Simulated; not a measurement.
Calculated with an electronic-structure code (gas phase, PBE0-D4/def2-TZVP geometries, no zero-point term in ΔE). CCSD(T)/CBS is the MP2 limit (def2-TZVPP, def2-QZVPP) plus CCSD(T) − MP2 in def2-TZVPP, frozen cores. This one scheme is used for every species. DFT in def2-TZVPP. One conformer a species, not always the lowest.

Consider the ligand exchange at the Si–C bond: `C=C[SiH2]S` + `BNC` → `BN(C)[SiH2]S` + ethylene.

Problem. Is it downhill or uphill in electronic energy at CCSD(T)/CBS, and by how much? (Estimate.)

Solution. Computed: Downhill: ΔE = -0.34 eV.

Problem. What do these levels give: PBE-D4, PBE0-D4, ωB97M-V, B2PLYP, r2SCAN, PBE0, HF/def2-TZVPP, CCSD/def2-TZVPP, HF/def2-QZVPP, MP2/def2-QZVPP, SCS-MP2/def2-QZVPP, MP2/CBS(def2)? (Best estimate.)

Solution. The calculation gave: PBE-D4 -0.23, PBE0-D4 -0.26, ωB97M-V -0.32, B2PLYP -0.29, r2SCAN -0.27, PBE0 -0.22, HF/def2-TZVPP -0.30, CCSD/def2-TZVPP -0.34, HF/def2-QZVPP -0.30, MP2/def2-QZVPP -0.36, SCS-MP2/def2-QZVPP -0.34, MP2/CBS(def2) -0.35 eV.

Largest T1 diagnostic among the species: 0.012.

In def2-TZVPP, CCSD(T) changes the Hartree–Fock value by −0.04 eV (the triples alone add −0.01 eV) and MP2 changes it by −0.06 eV. The D4 term adds −0.07 eV with B3LYP and −0.04 eV with PBE0; it sums over pairs of atoms, weighted by their polarisabilities, and B3LYP, whose exchange is more repulsive, gets the larger term.

B3LYP here is the variant with VWN-RPA as its local correlation; programs differ in this.

Wall times of runs on species here (6 to 13 atoms): PBE-D4/def2-TZVPP single point (4 runs), 0.65 to 3.9 s each; CCSD(T)/def2-TZVPP single point (4 runs), 2.7 s to 4.6 min each. They ran on 2 to 4 threads of various AMD EPYC and Arm Neoverse processors. The hosts were shared, and the program was a development build.
